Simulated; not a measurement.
Reaction (substitution at a C–O bond): `C[O][Al]([F])[Cl]` + `NB(N)O` → `COB(N)N` + `[OH][Al]([F])[Cl]`

Gas-phase electronic energies from the program, PBE0-D4/def2-TZVP geometries. CCSD(T)/CBS is the MP2 limit (def2-TZVPP, def2-QZVPP) plus CCSD(T) − MP2 in def2-TZVPP, frozen cores. This one scheme is used for every species. Functionals use def2-TZVPP. HSE06 is defined as in plane-wave codes. Each species was taken in one conformer, which may not be the lowest.

```json
{"level": "B97M-V", "ΔE (kJ/mol)": "-8.3", "difference from CCSD(T)/CBS": "-0.4"}
{"level": "HSE06-D4", "ΔE (kJ/mol)": "-6.7", "difference from CCSD(T)/CBS": "1.2"}
{"level": "CAM-B3LYP-D4", "ΔE (kJ/mol)": "-6.2", "difference from CCSD(T)/CBS": "1.7"}
{"level": "ωB97M-V", "ΔE (kJ/mol)": "-7.6", "difference from CCSD(T)/CBS": "0.3"}
{"level": "r2SCAN0", "ΔE (kJ/mol)": "-6.9", "difference from CCSD(T)/CBS": "1.0"}
{"level": "LC-ωPBE", "ΔE (kJ/mol)": "-5.8", "difference from CCSD(T)/CBS": "2.1"}
{"level": "HF/def2-TZVPP", "ΔE (kJ/mol)": "-1.5", "difference from CCSD(T)/CBS": "6.4"}
{"level": "MP2/def2-TZVPP", "ΔE (kJ/mol)": "-8.3", "difference from CCSD(T)/CBS": "-0.4"}
{"level": "MP2/def2-QZVPP", "ΔE (kJ/mol)": "-8.2", "difference from CCSD(T)/CBS": "-0.3"}
{"level": "SCS-MP2/def2-QZVPP", "ΔE (kJ/mol)": "-6.7", "difference from CCSD(T)/CBS": "1.2"}
{"level": "CCSD(T)/CBS", "ΔE (kJ/mol)": "-7.9", "difference from CCSD(T)/CBS": "0"}
```

Question: What do rigid-rotor, harmonic-oscillator terms from PBE0-D4/def2-TZVP frequencies (298.15 K, 1 bar) make of the CCSD(T)/CBS value? (Estimate.)

Answer: The calculation gave: ΔZPE = 0.0 kJ/mol, ΔH = -9.3 kJ/mol, ΔS = -17 J/(mol·K), ΔG = -4.2 kJ/mol.

Largest T1 diagnostic among the species: 0.011.

In def2-TZVPP, CCSD(T) changes the Hartree–Fock value by −6.4 kJ/mol (the triples alone add −1.1 kJ/mol) and MP2 changes it by −6.8 kJ/mol. At CCSD(T), def2-SVP lies +5.4 kJ/mol from the extrapolated value and def2-TZVPP +0.0 kJ/mol. Leaving LDA and LC-ωPBE aside and taking each functional with its dispersion term where it has one, the values, not all of them listed here, spread over 4.1 kJ/mol, from revPBE-D4 to BHLYP-D4. LDA lies −4.2 kJ/mol from PBE without D4.

CCSD(T)/CBS has its own doubt, a few kJ/mol and more with outer-core shells, so smaller differences from it don't rank the levels.

Wall times of runs on species here (5 to 12 atoms): LC-wPBE/def2-TZVPP single point (2 runs), 1.5 to 1.9 s each on 2 to 4 threads; PBE0-D4/def2-TZVPP single point (4 runs), 1.6 to 4.4 s each on 2 to 4 threads; CCSD(T)/def2-QZVPP single point, 3 s on one NVIDIA H100 GPU, with 2 threads; HSE06-D4/def2-TZVPP single point (2 runs), 2.8 to 4.7 s each on 2 threads; MP2/def2-QZVPP single point (3 runs), 19 to 25 s each on 2 to 4 threads; PBE0-D4/def2-TZVP vibrational analysis (4 runs), 35 s to 2.8 min each on 2 to 4 threads. They ran on AMD EPYC 7R13 or Arm Neoverse V2 (where recorded). Some hosts and some GPUs were shared, and the program was a development build.
